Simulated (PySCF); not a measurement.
Isomers of C4H11ClSi2, mass 150.009 u with the commonest isotopes. Method used: PySCF, PBE0-D3(BJ)/def2-SVP geometry optimisation, gas phase. One conformer each, none proved a minimum here; rigid rotors.

Question: Order these by dipole moment, largest first.
A. `[CH3:1][Si:2]1([CH2:3][Cl:4])[CH2:5][SiH2:6][CH2:7]1` with C1–Si2–C3–Cl4 179°
B. `[CH2:1]=[CH:2][CH2:3][SiH2:4][SiH2:5][CH2:6][Cl:7]` with C1–C2–C3–Si4 115°, C2–C3–Si4–Si5 -55°, C3–Si4–Si5–C6 58°, Si4–Si5–C6–Cl7 48°
C. `[CH3:1][Si@H:2]1[CH2:3][Si@@H:4]([CH2:5][Cl:6])[CH2:7]1` with C3–Si4–C5–Cl6 -64°, C1–Si2–C3–Si4 103°, Si2–C3–Si4–C5 -101°, C3–Si4–C7–Si2 -13°, C1–Si2–C7–Si4 -103°

Answer: A (2.47 D), C (1.88 D), B (1.42 D).

Question: Order these by rotational constant B, largest first.
A. `[CH3:1][Si:2]1([CH2:3][Cl:4])[CH2:5][SiH2:6][CH2:7]1` with C1–Si2–C3–Cl4 179°
B. `[CH3:1][Si@H:2]1[CH2:3][Si@@H:4]([CH2:5][Cl:6])[CH2:7]1` with C3–Si4–C5–Cl6 -64°, C1–Si2–C3–Si4 103°, Si2–C3–Si4–C5 -101°, C3–Si4–C7–Si2 -13°, C1–Si2–C7–Si4 -103°
C. `[CH2:1]=[CH:2][CH2:3][SiH2:4][SiH2:5][CH2:6][Cl:7]` with C1–C2–C3–Si4 115°, C2–C3–Si4–Si5 -55°, C3–Si4–Si5–C6 58°, Si4–Si5–C6–Cl7 48°

Answer: A (1290 MHz), C (1069 MHz), B (811.0 MHz).

Question: Order these by rotational constant A, smallest first.
A. `[CH3:1][Si@H:2]1[CH2:3][Si@@H:4]([CH2:5][Cl:6])[CH2:7]1` with C3–Si4–C5–Cl6 -64°, C1–Si2–C3–Si4 103°, Si2–C3–Si4–C5 -101°, C3–Si4–C7–Si2 -13°, C1–Si2–C7–Si4 -103°
B. `[CH3:1][Si:2]1([CH2:3][Cl:4])[CH2:5][SiH2:6][CH2:7]1` with C1–Si2–C3–Cl4 179°
C. `[CH2:1]=[CH:2][CH2:3][SiH2:4][SiH2:5][CH2:6][Cl:7]` with C1–C2–C3–Si4 115°, C2–C3–Si4–Si5 -55°, C3–Si4–Si5–C6 58°, Si4–Si5–C6–Cl7 48°

Answer: C (1492 MHz), B (1649 MHz), A (2540 MHz).

```csv
SMILES,point group,Ia (u·Å²),Ib (u·Å²),Ic (u·Å²),κ,μa (D),μb (D),μc (D)
C[Si]1(CCl)C[SiH2]C1,–,306.55,391.77,569.17,0.06,0.76,2.35,0.02
C[Si@H]1C[Si@@H](CCl)C1,C1,198.98,623.17,677.56,-0.93,1.46,0.05,1.18
C=CC[SiH2][SiH2]CCl,C1,338.82,472.81,615.54,-0.26,0.73,0.06,1.22
```

Timing: 3 timed runs behind this (PBE0-D3(BJ)/def2-SVP geometry optimisation; inputs of 18 atoms) took 79 s to 4.5 min of wall time each, on one thread of Intel Xeon Platinum 8559C (where recorded). Some hosts were shared with other jobs, which can slow a run.
